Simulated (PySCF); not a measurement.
How methods differ on the ionisation energy of Am⁸⁷⁺

Am⁸⁷⁺ [He] 2s2 2p4 [2p1/2^2 2p3/2^2, M_J = 2] → Am⁸⁸⁺ [He] 2s2 2p3 [2p1/2^2 2p3/2^1, M_J = 3/2], as a difference of total energies. Computed with PySCF 2.14 in an uncontracted even-tempered set (16 s from 88 bohr⁻², ratio 2.4; 14 p from 110 bohr⁻², ratio 2.4; 5 d from 380 bohr⁻², ratio 2.6; 4 f from 570 bohr⁻², ratio 2.6), with the two-component X2C-1e Hamiltonian. Correlated levels: nothing frozen; the 26 highest virtual spinors dropped. "Screened" scales the spin-orbit matrix elements by Boettger's factors to mimic the two-electron term; Breit and QED terms are absent.

```json
{"method": "GHF (spin-free)", "ionisation energy (eV)": "29222.5"}
{"method": "GMP2 (spin-free)", "ionisation energy (eV)": "29224.5"}
{"method": "GHF (screened spin-orbit)", "ionisation energy (eV)": "28067.0"}
{"method": "GMP2 (screened spin-orbit)", "ionisation energy (eV)": "28067.8"}
```

For this ion Breit and QED terms and the two-electron picture change, all absent here, outweigh the correlation shift from GHF to GMP2.

The spin-free rows relax to the high-spin LS determinant and lack the spin-orbit shift.

The labels give the starting determinants; with spin-orbit coupling the two ends relaxed to ⟨J²⟩ = 6.00, ⟨L²⟩ = 3.37, ⟨S²⟩ = 1.40 and ⟨J²⟩ = 3.75, ⟨L²⟩ = 2.67, ⟨S²⟩ = 1.46.

For comparison: 28040 ± 250 eV (theoretical estimate listed by NIST; NIST Atomic Spectra Database, ionization energies).
